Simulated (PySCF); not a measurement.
Molecule: `Cc1coc(F)p1`, C$_{4}$H$_{4}$FOP.

Bonds (- single, = double, # triple, : aromatic): C1-C2, C2:C3, C3:O4, O4:C5, C5-F6, C5:P7, P7:C2. C1 carries H8, H9, H10; C3 carries H11.

Frames of a GFN2-xTB Langevin trajectory at 600 K; GIAO PBE0/pcSseg-1 shieldings in PySCF 2.14.0 with density-fitted response routines, gas phase, non-relativistic; equivalent atoms averaged within each frame.

Chemical shifts δ = σref − σ; ¹³C (σ = 186.93 ppm) and ¹H (σ = 31.72 ppm) against TMS; H2O for ¹⁷O (σ = 336.08 ppm); CFCl3 for ¹⁹F (σ = 170.95 ppm); ³¹P (σ = 318.38 ppm) against H3PO4, all at this level. The references are static minima.

**Question.** How do the shifts (ppm) fluctuate along the trajectory?

**Answer.** 
```tsv
time (fs)	C5	C2	C3	C1	O4	F6	P7	H11	H8/H9/H10
optimised geometry	210.6	145.9	138.3	16.2	333.1	-70.7	23.2	7.22	2.46
250	212.3	161.7	147.2	9.5	355.2	-53.2	46.1	7.66	2.38
425	218.7	148.0	147.5	16.8	411.7	-56.6	58.1	9.36	2.79
625	206.9	151.0	145.6	18.3	327.5	-35.3	11.2	7.76	3.24
800	225.8	145.1	138.7	21.1	368.2	-52.0	74.9	6.46	3.64
1000	220.4	155.1	140.9	11.4	336.2	-48.7	43.0	8.54	1.69
mean of frames	216.8	152.2	144.0	15.4	359.7	-49.2	46.7	7.96	2.75
standard deviation	7.4	6.5	4.0	4.8	33.1	8.2	23.5	1.08	0.76
```

5 frames give an uncertainty of the mean of about the standard deviation over 2.2 at best, since frames this close in time may not be independent; classical motion lacks zero-point vibration, and the reference would need the same averaging.

Timing: 6 timed runs behind this (PBE0/pcSseg-1 NMR shielding; inputs of 11 atoms) took 11 to 14 s of wall time each (median 13 s), on one thread of AMD EPYC 7R13 or Arm Neoverse V1. The hosts were shared with other jobs, which can slow a run.
